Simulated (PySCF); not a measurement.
Zn, charge +1, doublet.

PySCF was given this input:
```python
from pyscf import gto, scf, dft, solvent

mol = gto.Mole()
mol.atom = '''
    Zn    0.000000    0.000000    0.000000
'''
mol.basis = '6-31g*'
mol.charge = 1
mol.spin = 1
mol.verbose = 3
mol.build()

mf = dft.UKS(mol)
mf.xc = 'm062x'
mf = mf.PCM()
mf.with_solvent.method = 'IEF-PCM'
mf.with_solvent.eps = 35.688
mf.with_solvent.lebedev_order = 41
mf.kernel()
mf.analyze()
```

Question: Give the total energy at the level M062X/6-31G*, IEF-PCM(acetonitrile) (PySCF).

Answer: -1778.871056 Ha

Question: Give the <S^2> at the level M062X/6-31G*, IEF-PCM(acetonitrile).

Answer: 0.750

Question: Predict the HOMO energy from M062X/6-31G*, IEF-PCM(acetonitrile).

Answer: -6.85 eV

Question: Estimate the number of basis functions that M062X/6-31G*, IEF-PCM(acetonitrile) returns for this input.

Answer: 34

These values belong to the state on which the SCF converged, which isn't shown to be the lowest.
